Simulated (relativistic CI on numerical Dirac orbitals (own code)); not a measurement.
# One change at a time: Rf⁷⁵⁺

Base calculation: Dirac-Coulomb-Breit CI, orbitals from a KLI potential per configuration, model QED (radiative potential, 1s self-energy scaled to tabulated hydrogen-like ionisation energies), unscaled Slater integrals.

CI space (outside the closed core [Ar]): 3d10 4s, 3d10 4p, 3d10 4d, 3d10 4f, 3d10 5s, 3d10 5p, 3d10 5d, 3d10 5f, 3d10 5g, 3d9 4s2, 3d9 4p2, 3d8 4s 4p2, 3d10 6s, 3d9 4p 4d, 3d10 6p, 3d9 4s 4p. Levels of other configurations are missing.

Variants: (1) P86 correlation estimate; (2) Breit term removed; (3) configuration mixing switched off. Shifts of the energy above 3d10 4s 2S_1/2, in eV, for the lowest level and the first level of each name with at least 55 % of one term (blank where a level changes its place among those of its configuration and J or its character, or is not in the variant):

| Level | Base | Δ(1) | Δ(2) | Δ(3) |
| --- | --- | --- | --- | --- |
| 3d10 4s 2S_1/2 | 0.00 | 0.00 | 0.00 | 0.00 |
| 3d10 4p 2P°_1/2 | 183.79 | +0.07 | -4.45 | +0.27 |
| 3d10 4p 2P°_3/2 | 820.48 | +0.07 | +1.55 | +0.05 |
| 3d10 4d 2D_3/2 | 1076.10 | +0.22 | +2.66 | -0.10 |
| 3d10 4d 2D_5/2 | 1198.28 | +0.22 | +4.63 | -0.13 |
| 3d10 4f 2F°_5/2 | 1460.51 | -0.43 | +5.66 | -0.10 |
| 3d10 4f 2F°_7/2 | 1498.99 | -0.43 | +7.04 | -0.12 |
| 3d10 5s 2S_1/2 | 2616.43 | -0.10 | +4.56 | -0.21 |
| 3d10 5p 2P°_1/2 | 2706.48 | -0.05 | +2.36 | -0.13 |
| 3d10 5p 2P°_3/2 | 3010.58 | -0.05 | +4.99 | -0.10 |
| 3d10 5d 2D_3/2 | 3134.63 | +0.02 | +5.59 | -0.21 |
| 3d10 5d 2D_5/2 | 3194.98 | +0.02 | +6.62 | -0.17 |
| 3d10 5f 2F°_5/2 | 3312.97 | -0.34 | +7.20 | -0.18 |
| 3d10 5f 2F°_7/2 | 3334.23 | -0.34 | +7.77 | -0.17 |
| 3d10 5g 2G_7/2 | 3399.70 | +0.55 | +8.14 | -0.16 |
| 3d10 5g 2G_9/2 | 3409.48 | +0.55 | +8.29 | -0.15 |
| 3d9 4s2 2D_5/2 | 3450.82 | +1.57 | +3.09 | +1.78 |
| 3d9 4s2 2D_3/2 | 3785.87 | +1.57 | +8.45 | +1.78 |
| 3d10 6s 2S_1/2 | 3931.16 | +0.14 | +6.29 | -0.20 |
| 3d9 4s 4p 4F°_3/2 | 3946.94 | +1.64 | +3.76 | +0.11 |
| 3d10 6p 2P°_1/2 | 3981.33 | +0.15 | +5.09 | -0.12 |
| 3d10 6p 2P°_3/2 | 4150.00 | +0.15 | +6.47 | -0.10 |

At this charge energies of transitions that change n are usually good to better than 1 %, and those within a shell (Δn = 0) to a few per cent.

Ionisation energy from the two ground configurations alone: base 6571.45 eV; Breit term removed 6579.82 eV. The NIST ASD value (theoretical) is 6570 eV.

LS names give the leading component of a level, which can be under half, so a name can repeat, a term be missing and a line seem to break the LS rules.

Cost: 4 timed runs behind this took 0.39 to 0.59 s of wall time each, on one thread (processor not recorded).
